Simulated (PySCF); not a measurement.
Ranking problems on computed properties.

All species are isolated and taken at one optimised geometry, non-relativistic unless stated. Electronic properties by PySCF.

Dipoles, sizes and rotational constants follow the conformer. The torsions of the flexible species, by atom-mapped SMILES:
- `[CH2:1]=[C:2]1[CH2:3][C@H:4]([CH2:5][C:6]#[N:7])[C:8]1=[CH2:9]`: C3–C4–C5–C6 -175°
- `[CH3:1][CH2:2][CH2:3][Si@@H:4]([SH:5])[O:6][CH3:7]`: C1–C2–C3–Si4 63°, C2–C3–Si4–S5 44°, C3–Si4–O6–C7 -175°, H–S5–Si4–C3 61°
- `[CH3:1][NH:2][c:3]1[cH:4][cH:5][cH:6][c:7]2[c:8]1[CH2:9]2`: C1–N2–C3–C4 163°
- `[PH2:1][Si:2]([PH2:3])([Cl:4])[CH2:5][CH:6]([Cl:7])[Cl:8]`: P1–Si2–C5–C6 71°, Si2–C5–C6–Cl7 -57°, H–P1–Si2–P3 44°, H–P1–Si2–P3 136°, H–P3–Si2–P1 -165°, H–P3–Si2–P1 -72°
- `[H]/[N:3]=[C:2](/[CH3:1])[c:4]1[cH:5][cH:6][cH:7][cH:8][cH:9]1`: C1–C2–C4–C5 36°
- `[CH2:1]=[N:2][c:3]1[cH:4][cH:5][c:6]([CH3:7])[cH:8][cH:9]1`: C1–N2–C3–C4 139°
- `[H]/[N:9]=[CH:8]/[c:7]1[c:2]([CH3:1])[cH:3][cH:4][cH:5][cH:6]1`: C6–C7–C8–N9 0°
- `[NH2:1][C:2](=[O:3])[C:4](=[O:5])[C:6]([F:7])([F:8])[F:9]`: N1–C2–C4–O5 0°, C2–C4–C6–F7 180°, H–N1–C2–O3 0°, H–N1–C2–O3 180°
- `[CH3:1][c:2]1[n:3][cH:4][n:5][n:6][c:7]1[S:8][SiH3:9]`: N6–C7–S8–Si9 0°

The conformers of `C#C[C@@H]1CCC[C@H]1C#N` aren't listed.

Problem. Rank by HOMO energy, lowest first (PBE0/def2-SVPD at GFN2-xTB geometries).
A. `[H]/N=C(/C)c1ccccc1`
B. `[C@H]1(CCC[C@H]1C#N)C#C`
C. `N#CC[C@H]1CC(=C)C1=C`
D. `C(C(Cl)Cl)[Si](P)(Cl)P`
E. `n1ncccn1`
F. `CNC1=CC=CC2=C1C2`
G. `CCC[Si@@H](S)OC`

Solution. B (-8.07 eV), D (-7.52 eV), G (-7.37 eV), A (-7.22 eV), E (-7.12 eV), C (-6.95 eV), F (-5.88 eV).

Problem. Rank by lowest triplet excitation (Tamm–Dancoff), lowest first (TDA PBE0/def2-SVPD at GFN2-xTB geometries).
A. `CCC[Si@@H](S)OC`
B. `P[Si](P)(Cl)CC(Cl)Cl`
C. `C=Nc1ccc(C)cc1`
D. `[H]/N=C/c1ccccc1C`
E. `c1cnnnc1`
F. `C#C[C@@H]1CCC[C@H]1C#N`
G. `C=C1C[C@H](CC#N)C1=C`

Solution. E (2.46 eV), G (2.90 eV), C (3.18 eV), D (3.33 eV), B (4.86 eV), F (5.41 eV), A (5.85 eV).

Problem. Give the two extremes of that set in kJ/mol.

Solution. `c1cnnnc1`: 237 kJ/mol; `CCC[Si@@H](S)OC`: 565 kJ/mol.

Problem. Rank by HOMO–LUMO gap, highest first (PBE0/def2-SVPD at GFN2-xTB geometries).
A. `CCC[Si@@H](S)OC`
B. `CNC1=CC=CC2=C1C2`
C. `C(C(=O)C(F)(F)F)(=O)N`
D. `P[Si](P)(Cl)CC(Cl)Cl`
E. `C=C1C[C@H](CC#N)C1=C`
F. `C=NC1=CC=C(C)C=C1`

Solution. A (7.68 eV), D (6.81 eV), B (5.93 eV), E (5.51 eV), F (5.30 eV), C (5.03 eV).

Problem. Rank by dipole moment, lowest first (PBE0/def2-SVPD at GFN2-xTB geometries).
A. `N(/[H])=C\c1ccccc1C`
B. `CNc1cccc2c1C2`
C. `C=C1C[C@H](CC#N)C1=C`
D. `C=NC1=CC=C(C)C=C1`
E. `C1=CN=NN=C1`
F. `CCC[Si@@H](S)OC`

Solution. F (1.14 D), D (1.51 D), B (1.82 D), A (2.01 D), C (4.00 D), E (5.01 D).

Problem. By how much do the two ends of that ranking differ?

Solution. By 3.87 D, between `c1cnnnc1` and `CCC[Si@@H](S)OC`.

Problem. Rank by smallest rotational constant, highest first (GFN2-xTB).
A. `P[Si](P)(Cl)CC(Cl)Cl`
B. `O=C(C(F)(F)F)C(N)=O`
C. `[H]/N=C/c1ccccc1C`
D. `C=C1C[C@H](CC#N)C1=C`
E. `Cc1ncnnc1S[SiH3]`
F. `n1cccnn1`

Solution. F (3.229 GHz), B (1.070 GHz), C (0.982 GHz), D (0.868 GHz), E (0.700 GHz), A (0.412 GHz).

Problem. Rank by static isotropic polarisability, highest first (PBE0/def2-SVPD at GFN2-xTB geometries).
A. `[H]/N=C(/C)C1=CC=CC=C1`
B. `P[Si](P)(CC(Cl)Cl)Cl`
C. `NC(=O)C(=O)C(F)(F)F`
D. `C1C(C(=C)[C@H]1CC#N)=C`
E. `C=Nc1ccc(C)cc1`
F. `[H]/N=C/c1ccccc1C`
G. `C#C[C@@H]1CCC[C@H]1C#N`
H. `c1cnnnc1`

Solution. B (147.1 au), E (104.5 au), F (101.5 au), A (98.7 au), D (96.7 au), G (90.5 au), C (52.4 au), H (50.9 au).

Cost: 11 timed runs behind this (inputs of 9 to 19 atoms) took 24 s to 2.1 min of wall time each (median 64 s), on one thread of various AMD EPYC, Arm Neoverse and Intel Xeon processors (where recorded). Some hosts were shared with other jobs.
